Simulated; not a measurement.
All-electron atom: the actinium ion Ac75+ in [Ne] 3s2 3p2. All-electron calculation, scalar-relativistic Kohn-Sham, PBE, spin-polarised, spherical densities, point nucleus; open shells are filled with parallel spins first (spin-orbit coupling, left out, can overturn this in heavy ions). Program: a radial shooting solver on a logarithmic mesh with Libxc functionals.

Local quantities along the radius. ELF = 1/(1 + alpha^2) is the electron localisation function; alpha = (tau - tau_W)/tau_unif compares the Pauli kinetic energy density with that of the uniform gas (summed over spins); r v_xc is r times the local exchange-correlation potential of spin up (hartree bohr); s = |grad rho|/(2 (3 pi^2)^(1/3) rho^(4/3)) is the reduced gradient; 4 pi r^2 rho is in e/bohr. tau is taken from the large components.

r (bohr)     ELF    alpha    r v_xc       s  4 pi r^2 rho
0.0007777  1.000  0.01636   -0.1472   1.073         13.32
0.0009653  1.000  0.01765   -0.1596  0.9550         17.87
0.001198   1.000  0.01935   -0.1754  0.8602         23.78
0.001475   1.000  0.02153   -0.1942  0.7878         31.01
0.001831   0.999  0.02462   -0.2178  0.7297         40.35
0.002272   0.999  0.02893   -0.2454  0.6869         51.69
0.002797   0.999  0.03489   -0.2758  0.6591         64.42
0.003472   0.998  0.04406   -0.3107  0.6432         79.10
0.004309   0.997  0.05836   -0.3482  0.6404         94.32
0.005348   0.993  0.08178   -0.3869  0.6507         108.5
0.006584   0.986   0.1204   -0.4233  0.6731         119.3
0.008171   0.964   0.1931   -0.4575  0.7080         125.2
0.01014    0.901   0.3322   -0.4856  0.7486         124.5
0.01259    0.737   0.5967   -0.5063  0.7746         117.7
0.0155     0.495    1.010   -0.5204  0.7432         108.9
0.01923    0.330    1.425   -0.5359  0.6046         103.8
0.02387    0.346    1.376   -0.5834  0.4086         109.3
0.02963    0.530   0.9417   -0.6828  0.3031         126.3
0.03648    0.734   0.6017   -0.7840  0.3289         144.6
0.04527    0.835   0.4447   -0.8507  0.4446         149.4
0.05618    0.823   0.4644   -0.8508  0.6262         128.0
0.06917    0.616   0.7902   -0.7870  0.8397         90.03
0.08585    0.234    1.807   -0.7034  0.8956         55.82
0.1066     0.230    1.829   -0.7399  0.5677         42.41
0.1322     0.646   0.7396   -0.8982  0.5433         39.70
0.1628     0.864   0.3967   -0.8658  0.9195         30.53
0.2021     0.840   0.4365   -0.6677   1.719         14.82
0.2508     0.563   0.8811   -0.5524   3.546         4.055
0.3113     0.101    2.988   -0.4402   8.711        0.5600
0.3832     0.004    16.47   -0.2163   26.02       0.03832
0.4756     0.000    186.0  -0.06805   110.0     0.0008930

On this mesh the ELF has minima near r = 0.021, 0.096 bohr, which separate the shells, and maxima near 0.050 (0.84), 0.18 (0.87).

Run time: the run behind this took 0.2 s of wall time on one thread (processor not recorded).
